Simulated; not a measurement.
Species: Es3+. Configuration: [Rn] 5f9 7s1 (not the ground configuration). Method: scalar-relativistic Kohn-Sham, PBE, spin-unpolarised, spherical densities, finite nucleus; Fermi nuclear charge, rms radius 5.85 fm (estimated from 0.836 A^(1/3) + 0.57 fm); computed with a radial shooting solver on a logarithmic mesh with Libxc functionals.

Radial electron density D(r) = 4 pi r^2 rho(r):

r (bohr)   D(r) (e/bohr)
0.0006925          20.86
0.0009461          30.67
0.001282           43.77
0.001752           61.40
0.002393           83.07
0.003269           107.1
0.004466           129.5
0.006102           144.2
0.008269           145.8
0.0113             135.5
0.01543            127.4
0.02108            142.6
0.02881            180.2
0.03935            198.8
0.05333            173.0
0.07286            160.1
0.09954            191.7
0.136              167.8
0.1858             123.9
0.2538             144.5
0.344              104.9
0.4699             53.88
0.642              48.48
0.877              31.58
1.198              17.63
1.624              8.685
2.218              2.634
3.031             0.6851
4.14              0.1492
5.656            0.01154
7.728          0.0001671

D(r) has 4 maxima, at r = 0.00733, 0.0381, 0.107, 0.260 bohr, and minima at 0.0153, 0.0673, 0.187 bohr, inside which lie 1.82, 10.76, 30.27 electrons.

Timing: the calculation behind this took 0.19 s of wall time on one thread (processor not recorded).
